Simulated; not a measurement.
CCl2, SMILES `Cl[C]Cl` (charge 0, multiplicity 3). This is the lowest triplet; the ground state of CCl2 is a singlet.

Z-matrix (Å, degrees):
```
C
Cl 1 1.6613
Cl 1 1.6613 2 128.73
```
Charge 0, spin multiplicity 3.

**Question.** Give the CASSCF energy and the corrected energy for frozen-core SC-NEVPT2@CASSCF(2e,2o)/cc-pVTZ // PBE0-D3(BJ)/def2-TZVP.

**Answer.** 
The CASSCF energy is -956.8055 Ha, the same as the ROHF energy, since a triplet with two electrons in two orbitals is a single configuration with both orbitals singly occupied. The corrected energy is -957.2897 Ha.
